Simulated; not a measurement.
All-electron atom: Cn I in [Rn] 5f14 6d10 7s2 (a chosen configuration; the ground configuration is not known). Calculated with a radial shooting solver on a logarithmic mesh with Libxc functionals: Dirac Kohn-Sham, exchange-only LDA, spin-unpolarised, spherical densities, finite nucleus; Fermi nuclear charge, rms radius 6.07 fm.

Radial electron density D(r) = 4 pi r^2 rho(r):

| r (bohr) | D(r) (e/bohr) |
|---|---|
| 0.001276 | 92.98 |
| 0.001814 | 125.1 |
| 0.002579 | 159.3 |
| 0.003668 | 188.9 |
| 0.005215 | 203.7 |
| 0.007356 | 197.4 |
| 0.01046 | 177.4 |
| 0.01487 | 171.3 |
| 0.02115 | 199.5 |
| 0.03007 | 226.8 |
| 0.04276 | 203.7 |
| 0.06031 | 192.5 |
| 0.08576 | 230.3 |
| 0.1219 | 187.3 |
| 0.1734 | 166.5 |
| 0.2465 | 165.1 |
| 0.3478 | 84.18 |
| 0.4945 | 74.97 |
| 0.7031 | 51.21 |
| 0.9998 | 25.93 |
| 1.422 | 13.64 |
| 2.005 | 6.243 |
| 2.851 | 2.020 |
| 4.054 | 0.3684 |
| 5.765 | 0.02922 |
| 8.197 | 0.0007633 |

D(r) has 5 maxima, at r = 0.00560, 0.0308, 0.0893, 0.210, 0.483 bohr, and minima at 0.0134, 0.0539, 0.154, 0.415 bohr, inside which lie 2.25, 10.52, 30.33, 63.64 electrons.

Run time: the calculation behind this took 0.21 s (wall time) on one thread of Arm Neoverse V2. The host was shared with other jobs.
